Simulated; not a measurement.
Results of a calculation; reference values are marked as such.
The titanium ion Ti3+, 19 electrons, occupied as [Ar] 3d1 (the NIST ground configuration). Level of theory: Dirac Kohn-Sham, exchange-only B88, spin-unpolarised, spherical densities, finite nucleus; open shells are shared between the two j in proportion to 2j + 1; Fermi nuclear charge, rms radius 3.5921 fm (a radial shooting solver on a logarithmic mesh with Libxc functionals).

Normalised radial functions P(r) = r R(r) (large component), r in bohr:

```
   r/bohr * 3p1/2, o 3d3/2 (the largest magnitude, 1.04, reaches the edge; | marks zero, & curves that meet)
 0.004207                             &
 0.006029                             &
 0.008642                             &
  0.01249                             &
   0.0179                             o*
  0.02565                             o *
  0.03706                             o  *
  0.05312                             o    *
  0.07614                             o       *
     0.11                             |o          *
   0.1577                             |  o          *
    0.226                             |    o      *
   0.3266                             |   *     o
   0.4681                   *         |               o
   0.6709      *                      |                    o
   0.9694  *                          |                      o
    1.389          *                  |                  o
    1.991                     *       |            o
    2.877                           * |    o
    4.124                             *o
```

3p1/2: eigenvalue -70.097 eV, 1 radial node at r = 0.366 bohr, <r> = 1.05 bohr, 90 % of the charge inside 1.61 bohr. 3d3/2: eigenvalue -33.579 eV, 0 radial nodes, <r> = 1.27 bohr, 90 % of the charge inside 2.11 bohr.

Cost: the calculation behind this took 0.11 s on one thread (processor not recorded).
